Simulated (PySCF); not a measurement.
## Telling isomers of C₆H₅F₃O apart by NMR

Relativity neglected, single conformer, in vacuum, fast rotation and ring inversion assumed for equivalent nuclei. Geometry: GFN2-xTB; PBE0/pcSseg-1 with gauge-including orbitals; PySCF.

Chemical shifts δ = σref − σ; ¹H (σref 31.72) and ¹³C (σref 186.93) against TMS, all at this level. Splittings of carbon signals by F and P are missing where no couplings were computed. Where no couplings were computed, multiplicities follow the n + 1 count of equivalent neighbours, and m marks all less simple cases (inequivalent or close neighbours, rings, F or P nearby). Shifts are as computed. Against solution values, carbons near 30 ppm lie about +3 ppm off and those near 130 ppm about +5 ppm. Of 1211 compounds with measured shifts, 218 miss one by over three times the rms of a fit or turn the order of signals round; such compounds aren't used in these exercises.

(1) Tabulate the signals of `C=C1OC(C)=C1C(F)(F)F`, `C=C1C[C@H]1C(=O)C(F)(F)F`, `C=C1OC(C(F)F)=C1CF`, `CCC#CC(=O)C(F)(F)F`, `C=C1C[C@H](F)C(=C(F)F)O1` and their relative energies.

(2) What is the quickest way to tell C=C1OC(C(F)F)=C1CF from C=C1C[C@H](F)C(=C(F)F)O1?

(3) What is the quickest way to tell C=C1OC(C)=C1C(F)(F)F from C=C1OC(C(F)F)=C1CF?

(4) What is the quickest way to tell C=C1OC(C)=C1C(F)(F)F from C=C1C[C@H]1C(=O)C(F)(F)F?

Answers

(1) 
```json
{"SMILES": "C=C1OC(C)=C1C(F)(F)F", "carbon types": "4×C 1×CH2 1×CH3", "δC": "181.9, 164.8, 129.1, 110.5, 93.9, 16.0", "δH": "4.97 (m, 1H), 4.89 (m, 1H), 2.45 (s, 3H)", "E rel. (kcal/mol)": "0.0"}
{"SMILES": "C=C1C[C@H]1C(=O)C(F)(F)F", "carbon types": "3×C 1×CH 2×CH2", "δC": "196.5, 144.2, 126.0, 110.6, 25.0, 17.5", "δH": "5.94 (m, 1H), 5.91 (m, 1H), 2.81 (m, 1H), 2.40 (m, 1H), 1.95 (m, 1H)", "E rel. (kcal/mol)": "0.8"}
{"SMILES": "C=C1OC(C(F)F)=C1CF", "carbon types": "3×C 1×CH 2×CH2", "δC": "165.7, 162.2, 122.8, 115.4, 101.9, 80.4", "δH": "6.48 (m, 1H), 5.87 (m, 2H), 5.33 (m, 1H), 5.22 (m, 1H)", "E rel. (kcal/mol)": "26.2"}
{"SMILES": "CCC#CC(=O)C(F)(F)F", "carbon types": "4×C 1×CH2 1×CH3", "δC": "172.4, 125.9, 117.5, 82.5, 16.0, 15.3", "δH": "2.70 (q, 2H), 1.38 (t, 3H)", "E rel. (kcal/mol)": "2.6"}
{"SMILES": "C=C1C[C@H](F)C(=C(F)F)O1", "carbon types": "3×C 1×CH 2×CH2", "δC": "167.5, 164.5, 128.5, 92.7, 90.7, 39.2", "δH": "5.99 (m, 1H), 4.96 (br s, 1H), 4.44 (br s, 1H), 3.21 (m, 1H), 3.17 (m, 1H)", "E rel. (kcal/mol)": "2.9"}
```

Energies are electronic energies at PBE0/pcSseg-1 on these geometries, without zero-point or thermal terms, each for the one conformer computed, which needn't be the lowest.

(2) Both give the same number of carbon signals, with the same numbers of each carbon type, so the positions decide. The first has an allylic sp3 CH bonded to 2 F at 115.4 ppm, the second an allylic sp3 CH2 at 39.2 ppm. Their most deshielded carbons lie at 165.7 and 167.5 ppm. In the proton spectra the most deshielded non-exchanging signals are 6.48 (m, 1H) and 5.99 (m, 1H).

(3) Both give the same number of carbon signals, but DEPT or the intensities differ. The first has an allylic methyl carbon (CH3) at 16.0 ppm, the second an allylic sp3 CH bonded to 2 F at 115.4 ppm. Their most deshielded carbons lie at 181.9 and 165.7 ppm. In the proton spectra the most deshielded non-exchanging signals are 4.97 (m, 1H) and 6.48 (m, 1H).

(4) Both give the same number of carbon signals, but DEPT or the intensities differ. The first has an allylic methyl carbon (CH3) at 16.0 ppm, the second a three-membered-ring carbon (CH) at 25.0 ppm. Their most deshielded carbons lie at 181.9 and 196.5 ppm. In the proton spectra the most deshielded non-exchanging signals are 4.97 (m, 1H) and 5.94 (m, 1H).

Time and hardware: 5 timed runs behind this (PBE0/pcSseg-1 NMR shielding; inputs of 15 atoms) took 25 to 76 s of wall time each (median 32 s), on one thread of Arm Neoverse V2 or Intel Xeon at 2.7 GHz (where recorded). Some hosts were shared, so the times are rough.
